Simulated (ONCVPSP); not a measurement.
# Logarithmic derivatives: La (Z = 57), ONCV

```json
{
  "Element": "La (Z = 57)",
  "Generator": "ONCVPSP 4.0.1",
  "Type": "optimised norm-conserving Vanderbilt (ONCV)",
  "Functional": "PBEsol",
  "Relativity": "non-relativistic",
  "Frozen core": "[Kr] 4d10",
  "Valence charge": "11",
  "Reference configuration": "4f1 5s2 5p6 6s2",
  "Partial waves": "5s+6s: rc 3.15 bohr, ncon 4, nbas 8, qcut 4.6 1/bohr, 2 projectors; 5p: rc 2.10 bohr, ncon 4, nbas 8, qcut 4 1/bohr, 2 projectors, debl 1.5 Ha; d scattering state at 0.38 Ha: rc 2.95 bohr, ncon 3, nbas 7, qcut 3.2 1/bohr, 2 projectors, debl 0.5 Ha; 4f: rc 1.95 bohr, ncon 4, nbas 8, qcut 7.5 1/bohr, 2 projectors, debl 0.4 Ha",
  "Local potential": "polynomial inside 1.95 bohr (lpopt 1, dvloc0 0 Ha)",
  "Core correction": "Teter function fitted to the true core (icmod 2), fcfact 0.4"
}
```

In the d channel the program set the typed energies aside and used 0.050, 0.550 Ha.

The phase is arctan(r·R′/R) of the radial function R(r), unwrapped; energies in Ha, scanned from -3 to 5 Ha. A pole is an energy at which the radial function vanishes at the test radius. The pseudo phase is shifted by a multiple of π to meet the all-electron one at the reference energy, and phase errors are pseudo minus all-electron; the curves can meet again beyond the range given. Levels narrower than the energy grid can be missing from the lists of poles.

Problem. For each channel, where are the poles, and over which energies does the pseudopotential scatter like the atom?

Solution.

```
channel  radius (bohr)  reference energy (Ha)  poles, all-electron      poles, pseudo  unbroken range about the reference energy with phases within 0.05 rad  phase error 1 Ha above the reference energy (rad)
      s           3.20                  -0.12    -1.16, 1.31, 4.92  -1.16, 1.28, 2.78                                                              below 1.9                                             -0.003
      p           2.13                  -0.73                 0.31               0.31                                                              below 2.6                                             -0.000
      d           3.00                   0.05           0.37, 3.20         0.37, 3.21                                                              below 3.9                                             +0.001
      f           1.98                  -0.08           0.16, 4.31         0.16, 4.75                                                              below 5.0                                             +0.001
```

Phases in the p channel:

| E (Ha) | all-electron | pseudo |
| --- | --- | --- |
| -2.98 | 1.248 | 1.247 |
| -2.76 | 1.217 | 1.217 |
| -2.54 | 1.178 | 1.178 |
| -2.32 | 1.126 | 1.125 |
| -2.10 | 1.050 | 1.050 |
| -1.88 | 0.934 | 0.934 |
| -1.66 | 0.737 | 0.736 |
| -1.44 | 0.373 | 0.372 |
| -1.22 | -0.222 | -0.223 |
| -1.00 | -0.782 | -0.782 |
| -0.78 | -1.106 | -1.106 |
| -0.56 | -1.286 | -1.286 |
| -0.34 | -1.396 | -1.396 |
| -0.12 | -1.471 | -1.471 |
| 0.10 | -1.527 | -1.527 |
| 0.32 | -1.573 | -1.573 |
| 0.54 | -1.613 | -1.613 |
| 0.76 | -1.649 | -1.649 |
| 0.98 | -1.686 | -1.686 |
| 1.20 | -1.724 | -1.724 |
| 1.42 | -1.767 | -1.767 |
| 1.64 | -1.819 | -1.820 |
| 1.86 | -1.886 | -1.888 |
| 2.08 | -1.981 | -1.985 |
| 2.30 | -2.127 | -2.137 |
| 2.52 | -2.379 | -2.407 |
| 2.74 | -2.832 | -2.900 |
| 2.96 | -3.446 | -3.537 |
| 3.18 | -3.906 | -3.977 |
| 3.40 | -4.162 | -4.214 |
| 3.62 | -4.309 | -4.350 |
| 3.84 | -4.401 | -4.437 |
| 4.06 | -4.464 | -4.497 |
| 4.28 | -4.510 | -4.542 |
| 4.50 | -4.546 | -4.577 |
| 4.72 | -4.574 | -4.607 |
| 4.94 | -4.597 | -4.633 |

Cost: the ONCVPSP run behind this took 6 s on one thread (processor not recorded).
